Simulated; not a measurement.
Results of a calculation; reference values are marked as such.
The zinc ion Zn19+, 11 electrons, occupied as [Ne] 3s1.

Code: a radial shooting solver on a logarithmic mesh with Libxc functionals. Model: scalar-relativistic Kohn-Sham, PBEsol, spin-polarised, spherical densities, finite nucleus; open shells are filled with parallel spins first; Fermi nuclear charge, rms radius 3.9283 fm.

Energy parts (eV):
part                      energy
total                 -43387.554
kinetic                44167.392
electron-nucleus      -94514.777
Hartree                 8261.819
exchange-correlation   -1301.987

Orbitals (lengths in bohr, moments of r in powers of bohr; r(max) is where P^2 peaks):
[
 {"orbital": "1s up", "occ.": "1", "eigenvalue (eV)": "-10287.41", "<r^2>": "0.003405", "<r^4>": "0.00002980", "<1/r>": "30.22", "r(max)": "0.03292"},
 {"orbital": "1s down", "occ.": "1", "eigenvalue (eV)": "-10286.24", "<r^2>": "0.003405", "<r^4>": "0.00002980", "<1/r>": "30.22", "r(max)": "0.03293"},
 {"orbital": "2s up", "occ.": "1", "eigenvalue (eV)": "-1889.498", "<r^2>": "0.05833", "<r^4>": "0.005803", "<1/r>": "6.687", "r(max)": "0.1880"},
 {"orbital": "2s down", "occ.": "1", "eigenvalue (eV)": "-1887.994", "<r^2>": "0.05823", "<r^4>": "0.005774", "<1/r>": "6.690", "r(max)": "0.1880"},
 {"orbital": "2p up", "occ.": "3", "eigenvalue (eV)": "-1742.627", "<r^2>": "0.04614", "<r^4>": "0.004197", "<1/r>": "6.555", "r(max)": "0.1507"},
 {"orbital": "2p down", "occ.": "3", "eigenvalue (eV)": "-1741.276", "<r^2>": "0.04606", "<r^4>": "0.004173", "<1/r>": "6.558", "r(max)": "0.1507"},
 {"orbital": "3s up", "occ.": "1", "eigenvalue (eV)": "-721.6002", "<r^2>": "0.3517", "<r^4>": "0.1803", "<1/r>": "2.626", "r(max)": "0.5243"},
 {"orbital": "3s down", "occ.": "0", "eigenvalue (eV)": "-712.1995", "<r^2>": "0.3502", "<r^4>": "0.1791", "<1/r>": "2.637", "r(max)": "0.5226"}
]

The highest occupied level is 3s up at -721.60 eV. For comparison, the ionisation energy in NIST's Atomic Spectra Database is 737.37 eV (semi-empirical). In exact Kohn-Sham theory the highest level is minus the ionisation energy, but local and semilocal functionals leave it too shallow, through self-interaction and a potential that decays too fast; potentials with the right tail come closer. The density falls to 0.001 e/bohr^3 at r = 1.24 bohr. Summed over all electrons, <r^2> = 0.7517 bohr^2, which gives a Langevin (diamagnetic) susceptibility term of -0.595 x 10^-6 cm^3/mol.

Time and hardware: the run behind this took 0.11 s of wall time on one thread (processor not recorded).
